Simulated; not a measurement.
`C=C[O][AlH][SnH3]` + `CCS` → `CC[S][SnH3]` + `C=C[O][AlH2]`  (cleavage of the Sn–Al bond)

Program: an electronic-structure code. Geometries: PBE0-D4/def2-TZVP. ΔE: electronic, gas phase. CCSD(T)/CBS adds triple-zeta CCSD(T) − MP2 to the extrapolated MP2 energy (def2 sets, frozen cores). Functionals use def2-TZVPP. B3LYP here is the variant with VWN-RPA as its local correlation; programs differ in this. Elements past krypton have def2 core potentials. For Sn outer-core shells are correlated without core-valence functions, which leaves a few kJ/mol of doubt a bond. One conformer a species, not always the lowest.

```tsv
level	ΔE (kJ/mol)	difference from CCSD(T)/CBS
PBE-D4	-4.5	6.7
r2SCAN-D4	-8.8	2.4
B3LYP-D4	-12.0	-0.8
ωB97X-V	-10.8	0.4
PBE	-0.5	10.7
SCS-MP2/def2-TZVPP	-15.0	-3.8
HF/def2-QZVPP	-12.9	-1.7
MP2/def2-QZVPP	-17.1	-5.9
HF/CBS(def2)	-13.0	-1.8
MP2/CBS(def2)	-18.0	-6.8
CCSD(T)/CBS	-11.2	0
```

Largest T1 diagnostic among the species: 0.014.

The D4 term adds −6.5 kJ/mol with B3LYP and −3.4 kJ/mol with PBE0; it sums over pairs of atoms, weighted by their polarisabilities, and B3LYP, whose exchange is more repulsive, gets the larger term.

CCSD(T)/CBS has its own doubt, a few kJ/mol and more with outer-core shells, so smaller differences from it don't rank the levels.

Wall times of runs on species here: PBE0-D4/def2-TZVP vibrational analysis (2 runs), 50 s to 2.1 min each. They ran on 2 to 4 threads of Arm Neoverse V1 or Intel Xeon Platinum 8259CL. Shared hosts; development build.
